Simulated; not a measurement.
Program: an electronic-structure code.

input.yaml

```yaml
crystal:
  periodic: [false, false, false]
  atoms:
    - { symbol: Ge, position_ang: [-0.278797, -0.465639, -0.178094] }
    - { symbol: Cl, position_ang: [-0.230556, -0.69695, 1.947313] }
    - { symbol: O, position_ang: [1.332484, -0.462221, -0.791618] }
    - { symbol: H, position_ang: [1.995873, -0.916919, -0.293866] }
    - { symbol: O, position_ang: [-1.006857, 1.027957, -0.638851] }
    - { symbol: H, position_ang: [-1.944591, 1.046425, -0.760851] }
    - { symbol: Cl, position_ang: [-1.418014, -2.088882, -0.977163] }
    - { symbol: H, position_ang: [1.712462, 2.718101, 1.137807] }
    - { symbol: H, position_ang: [1.619396, 2.443328, 1.825923] }
basis:
  gaussian: { orbitals: def2-SVP }
hamiltonian:
  xc: hf
neb:
  order_check: false
  images: 5
  f_tol: 0.03
  max_iterations: 6
  final_atoms:
    - { symbol: H, position_ang: [2.07934437, 0.14738964, 1.91566506] }
    - { symbol: H, position_ang: [-1.03862234, 1.29410143, 1.02457722] }
    - { symbol: Cl, position_ang: [-1.79929537, -1.35820107, -0.22605848] }
    - { symbol: H, position_ang: [-1.38374854, 0.9561773, -2.26734113] }
    - { symbol: O, position_ang: [-0.67183888, 1.18463758, -1.6879863] }
    - { symbol: H, position_ang: [1.56602958, -0.34014478, -0.60426329] }
    - { symbol: O, position_ang: [1.08207076, -0.01004131, 0.14020726] }
    - { symbol: Cl, position_ang: [2.53836325, 0.30785682, 3.10023799] }
    - { symbol: Ge, position_ang: [-0.59090283, 0.4234244, -0.12443834] }
  initial_path: idpp
```

Run as:

```bash
$ dft run input.yaml --threads 2 --pin off --max-ram 3072MiB --backend cpu --events-out ev --progress --plain --runs-dir out
```

Problem. What does the program answer?

Solution. The program refused the input.

```
Error: 6 input errors — fix all and re-run
  1. invalid value for `neb.final_atoms`: atom 0 is H but atom 0 of crystal.atoms is Ge — the final endpoint must list the same atoms in the same order
  2. invalid value for `neb.final_atoms`: atom 1 is H but atom 1 of crystal.atoms is Cl — the final endpoint must list the same atoms in the same order
  3. invalid value for `neb.final_atoms`: atom 2 is Cl but atom 2 of crystal.atoms is O — the final endpoint must list the same atoms in the same order
  4. invalid value for `neb.final_atoms`: atom 6 is O but atom 6 of crystal.atoms is Cl — the final endpoint must list the same atoms in the same order
  5. invalid value for `neb.final_atoms`: atom 7 is Cl but atom 7 of crystal.atoms is H — the final endpoint must list the same atoms in the same order
  6. invalid value for `neb.final_atoms`: atom 8 is Ge but atom 8 of crystal.atoms is H — the final endpoint must list the same atoms in the same order
```

Cost: the run behind this (9 atoms in its input) lasted 0.03 s of wall time on 2 threads of Arm Neoverse V1. The host was shared, so the time is rough. The program was a development build.
